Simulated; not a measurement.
Consider the formal exchange of groups at the Al–S bond: `[CH3][AlH][SH]` + `[SiH3][SnH3]` → `[CH3][AlH][SnH2][SiH3]` + H₂S.

Gas-phase electronic energies from the program, PBE0-D4/def2-TZVP geometries. CCSD(T)/CBS adds triple-zeta CCSD(T) − MP2 to the extrapolated MP2 energy (def2 sets, frozen cores). This one scheme is used for every species. DFT in def2-TZVPP. def2 core potentials past Kr. For Sn outer-core shells are correlated without core-valence functions, which leaves a few kJ/mol of doubt a bond. One conformer a species, not always the lowest.

```csv
level,ΔE (kJ/mol)
ωB97X-V,78.7
r2SCAN,79.9
PBE0,73.7
HF/def2-TZVPP,85.5
MP2/def2-TZVPP,76.7
CCSD/def2-TZVPP,75.6
HF/CBS(def2),85.5
CCSD/CBS(def2),72.0
```

(1) What does CCSD(T)/CBS give? (An estimate is asked.)

Largest T1 diagnostic among the species: 0.013.

## Answers

(1) The calculation gave: +71.7 kJ/mol. The listed levels differ from it by 7.0, 8.2, 2.0, 13.8, 5.0, 3.9, 13.8, 0.3 kJ/mol.

In def2-TZVPP, CCSD(T) changes the Hartree–Fock value by −10.2 kJ/mol (the triples alone add −0.3 kJ/mol) and MP2 changes it by −8.8 kJ/mol.

CCSD(T)/CBS has its own doubt, a few kJ/mol and more with outer-core shells, so smaller differences from it don't rank the levels.

Wall times of runs on species here (3 to 13 atoms): PBE0-D4/def2-TZVPP single point (4 runs), 0.25 to 4.6 s each on 2 to 4 threads; PBE0-D4/def2-TZVP vibrational analysis (3 runs), 2.9 s to 2.4 min each on 2 threads. The processor was Arm Neoverse V1 (where recorded). Some hosts were shared with other jobs. The program was a development build.
